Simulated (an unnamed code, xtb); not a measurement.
Stretching the Al1–H2 bond in AlBrH2 (SMILES [AlH2][Br]) (multiplicity 1 held, fragments rigid). Energies count from the point at 1.569 Å.
Geometry at that point (charge 0, multiplicity 1):
| atom | x (Å) | y (Å) | z (Å) |
|---|---|---|---|
| Al | -0.8354 | -1.2987 | 0.2064 |
| H | -0.3244 | -2.3295 | 1.2738 |
| H | -2.1257 | -1.4794 | -0.6685 |
| Br | 0.3803 | 0.5912 | -0.0940 |

| level | energy at R = 5.022 Å (kcal/mol) | cost |
|---|---|---|
| GFN2-xTB | 109.92 | - |
| R-HF/def2-SVP | 161.39 | - |
| U-HF/def2-SVP | 68.32 | - |
| R-MP2/def2-SVP | 114.76 | - |
| U-MP2/def2-SVP | 81.27 | - |
| R-SCS-MP2/def2-SVP | 106.79 | - |
| U-SCS-MP2/def2-SVP | 83.95 | - |
| R-CCSD/def2-SVP | 91.25 | - |
| U-CCSD/def2-SVP | 84.37 | - |
| R-CCSD(T)/def2-SVP | 77.64 | - |
| U-CCSD(T)/def2-SVP | 84.32 | - |
| R-CCSDT/def2-SVP | 84.57 | - |
| R-CCSDT(Q)/def2-SVP | 84.05 | - |
| CASSCF(2,2)/def2-SVP | 77.49 | - |
| SC-NEVPT2 on CASSCF(2,2)/def2-SVP | 81.04 | ×1 |
| FIC-NEVPT4(SD) on CASSCF(2,2)/def2-SVP | 83.98 | ×2 |
| FIC-MRCISD on CASSCF(2,2)/def2-SVP | 83.92 | - |
| FIC-MRCISD+Q on CASSCF(2,2)/def2-SVP | 84.47 | ×2 |

The rows run from 68.32 (U-HF/def2-SVP) to 161.39 kcal/mol (R-HF/def2-SVP). In def2-SVP the value moves U-HF 68.32, U-MP2 81.27, U-CCSD 84.37, U-CCSD(T) 84.32, a shift of 16.00 from U-HF to U-CCSD(T). Beside R-CCSDT(Q) (84.05) and FIC-MRCISD+Q (84.47), R-CCSD (91.25) ends too high and R-CCSD(T) (77.64) too low: this is a failure of these two methods on a closed-shell reference at a broken bond, and neither value is the bond's true energy.

Restricted levels (R-, RO-) in cc, def2 and unpolarised 6-31G sets keep to the state of the molecule at rest. Unrestricted levels (U-) break spin symmetry where that is lower. Active spaces are followed from a long bond inwards. Curves can end on different states.

Cores are frozen in the correlated methods. Filled d and f shells under p-block atoms count as core.

Doubts at one or more of the structures used: a restricted determinant that unrestricted orbitals would lower (R-HF/def2-SVP, R-MP2/def2-SVP, R-SCS-MP2/def2-SVP, R-CCSD/def2-SVP, R-CCSD(T)/def2-SVP, R-CCSDT/def2-SVP, R-CCSDT(Q)/def2-SVP); a spin-contaminated determinant (U-HF/def2-SVP, U-MP2/def2-SVP, U-SCS-MP2/def2-SVP, U-CCSD/def2-SVP, U-CCSD(T)/def2-SVP); other coupled-cluster roots lie near (R-CCSD/def2-SVP, R-CCSD(T)/def2-SVP, R-CCSDT/def2-SVP, R-CCSDT(Q)/def2-SVP); T1 above 0.05 (R-CCSD/def2-SVP, R-CCSD(T)/def2-SVP, R-CCSDT/def2-SVP, R-CCSDT(Q)/def2-SVP).

Programs: the unnamed code with Gaussian orbitals; xtb for the GFN methods. Values without a source in brackets are computed. The GFN methods have no spin term and hold the electronic entropy of 300 K.

Costs are rough ratios of core time to SC-NEVPT2 on CASSCF(2,2)/def2-SVP (about 2.8 s over the structures, on one shared machine); a dash marks a level with no comparable run of its own.
